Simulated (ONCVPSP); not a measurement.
LDA (Perdew-Wang 92) ONCV dataset for potassium (K), fully relativistic all-electron reference.

ONCVPSP 4.0.1 input, shortened (lines: element, Z, core and valence counts, functional; n l f; lmax; l rc ep ncon nbas qcut; lloc lpopt rc5 dvloc0; l nproj debl; icmod fcfact rcfact), LDA (Perdew-Wang 92), fully relativistic:

```
  K 19.00    3    3  -001012      upf
    1    0    2.00
    2    0    2.00
    2    1    6.00
    3    0    2.00
    3    1    6.00
    4    1    1.00
    2
    0    1.75    0.00    5    9    6.40
    1    0.40    0.00    5    9   36.40
    2    1.75    0.46    4    7    5.00
    4    5    0.40    1.00
    0    2    1.10
    1    2    3.70
    2    2    2.80
    0    0.00    0.00
```

Open shells are filled in proportion to 2j + 1.

All-electron outer shells of the reference configuration (LDA (PZ), scalar-relativistic, ld1.x):

| shell | level (eV) | outermost node (bohr) | outermost maximum (bohr) |
| --- | --- | --- | --- |
| 3s | -36.68 | 0.48 | 1.07 |
| 3p | -20.31 | 0.45 | 1.15 |
| 4p | -1.41 | 1.86 | 5.64 |

Problem. Is a potential produced?

Solution. No. ONCVPSP 4.0.1 stopped with "oncvpsp_r: lschvkbb convergence ERROR, n= 2 l= 1": the bound-state solver with the separable projectors failed. The 3p radius of 0.40 bohr lies inside the outermost node of the all-electron wave at 0.45 bohr.

The ONCVPSP run behind this lasted 8.3 s of wall time on one thread (processor not recorded).
